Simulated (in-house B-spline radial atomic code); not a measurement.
Radial electron density of Lr⁷⁺, [Xe] 4f14 (5d3/2)3 (5d5/2)6 5f11 6s2 6p6. Level of theory: Dirac-Hartree-Fock, average of the jj configuration, Fermi nucleus of rms radius 5.94651 fm; calculated with an all-electron radial atomic-structure program (B-spline basis).

Columns: r (bohr), 4πr²n(r) (electrons per bohr), bar.

```
0.000194    5.061 #
0.000241    6.956 #
0.000299     9.43 ##
0.000371    12.65 ###
 0.00046     16.8 ####
 0.00057     22.1 #####
0.000707    28.86 ######
0.000877    37.34 ########
 0.00109    47.92 ##########
 0.00135    60.51 #############
 0.00167    75.27 ################
 0.00208    92.67 ####################
 0.00257      111 ########################
 0.00319    130.1 ############################
 0.00396      148 ################################
 0.00491    162.4 ###################################
 0.00609    170.9 #####################################
 0.00756    171.9 #####################################
 0.00937    165.6 ####################################
  0.0116    155.6 #################################
  0.0144    148.3 ################################
  0.0179    151.4 #################################
  0.0222    167.8 ####################################
  0.0275    190.6 #########################################
  0.0341    204.6 ############################################
  0.0423    197.2 ##########################################
  0.0525    175.9 ######################################
  0.0651    167.8 ####################################
  0.0808    186.9 ########################################
     0.1    204.6 ############################################
   0.124      184 ########################################
   0.154    143.7 ###############################
   0.191      138 ##############################
   0.237    154.8 #################################
   0.294    134.3 #############################
   0.365    84.11 ##################
   0.453    58.13 #############
   0.561     55.8 ############
   0.696    47.81 ##########
   0.864    33.54 #######
    1.07    22.14 #####
    1.33    12.94 ###
    1.65    5.653 #
    2.04    1.625 
    2.54   0.2521 
    3.15  0.01995 
     3.9  0.00068 
    4.84  7.5e-06
```

On this grid the curve has 4 maxima, near 0.00756, 0.0341, 0.1, 0.237 bohr.

The 5f5/2 radial function P(r) = rR(r), positive near the nucleus, with its small component Q(r) (sign convention: Q ≈ (P' + κP/r)/2c):

```csv
r (bohr),P,Q
0.0144,0.001339,0.001848
0.0222,0.00565,0.005258
0.0341,0.02194,0.01333
0.0525,0.07603,0.02899
0.0808,0.218,0.04971
0.124,0.4685,0.05937
0.191,0.6463,0.03659
0.294,0.3077,-0.008553
0.453,-0.5984,-0.0319
0.696,-1.183,-0.02008
1.07,-0.8953,-0.004685
1.65,-0.332,0.0001331
2.54,-0.05122,0.0001971
3.9,-0.002042,1.27e-05
```

The run behind this needed 1.4 s on one thread (processor not recorded).
